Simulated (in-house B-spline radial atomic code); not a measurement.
## RPA and G0W0 on B3LYP (VWN-RPA): At5+

Configuration [Xe] 4f14 5d10 6s2, mean-field start B3LYP (VWN-RPA). Computed with an all-electron radial atomic-structure program (B-spline basis): all electrons, scalar-relativistic (spin-free one-electron X2C), finite nucleus, each spin shell either full or empty, empty states to l = 9 with an (l + 1/2)⁻⁴ tail; G0W0 by contour deformation at full frequency.

Without the two-electron picture change, the correlation of inner shells comes somewhat too large for so heavy an element.

Command:
```bash
python run_gw.py task.json out
```
Settings (radii: box in bohr, nucleus in fm):
```
Z                        85
electrons                80
configuration            [Xe] 4f14 5d10 6s2
hamiltonian              x2c
method                   b3lyp
lmax                     9
rms_radius               5.53912
spin_polarised           False
box_radius               10.43
intervals                66
ion_configuration        [Xe] 4f14 5d10 6s1
```

Run time, properties included: 8.4 s on 1 thread of Intel(R) Xeon(R) 6975P-C (shared host).

Energies (hartree):

```tsv
term	value
mean-field total	-22868.90490
Hartree-Fock functional on these orbitals	-22862.29585
direct second order	-8.1906
second-order exchange	2.0222
SOSEX correction	1.911
```

What is the RPA correlation energy, and what remains with SOSEX?

RPA gives -7.2544 hartree (-2.47 eV per electron); RPA + SOSEX gives -5.3433, and the second-order doubles -6.1684 hartree (no singles). RPA lacks exchange-type terms and so overcorrelates at short range.

Quasi-particle levels (eV):

```json
{"level": "6s", "occupied": "yes", "mean field": "-69.93", "Σx - vxc": "-2.36", "Σc": "?", "QP weight": "?", "G0W0": "?"}
{"level": "5d", "occupied": "yes", "mean field": "-95.83", "Σx - vxc": "-7.86", "Σc": "0.10", "QP weight": "0.942", "G0W0": "-103.60"}
{"level": "6p", "occupied": "no", "mean field": "-51.64", "Σx - vxc": "5.31", "Σc": "-1.59", "QP weight": "0.970", "G0W0": "-47.92"}
```

G0W0 = mean field + (Σx - vxc) + Σc, with Σc (partial-wave tail included) taken at the quasi-particle energy. Only the outer levels were computed. Levels of low weight are left out.

Where does G0W0 put 6s?

At -74.86 eV, with Σc = -2.57 eV and a quasi-particle weight of 0.968. The tabulated removal energy is 72 ± 2 eV (NIST, tabulated theory); the calculation leaves out spin-orbit coupling, Breit and QED terms, and what these don't explain is the method's own error.

What does it cost to remove one electron (to [Xe] 4f14 5d10 6s1) by differences of total energies, each species on its own start (correlation terms add to the Hartree-Fock functional)?

B3LYP (VWN-RPA) 74.66 eV, Hartree-Fock functional 71.88 eV, + RPA 74.67 eV, + RPA + SOSEX 74.07 eV, + second order 75.60 eV. Tabulated: 72 ± 2 eV (NIST, tabulated theory); the calculation leaves out spin-orbit coupling, Breit and QED terms, and what these don't explain is the method's own error.
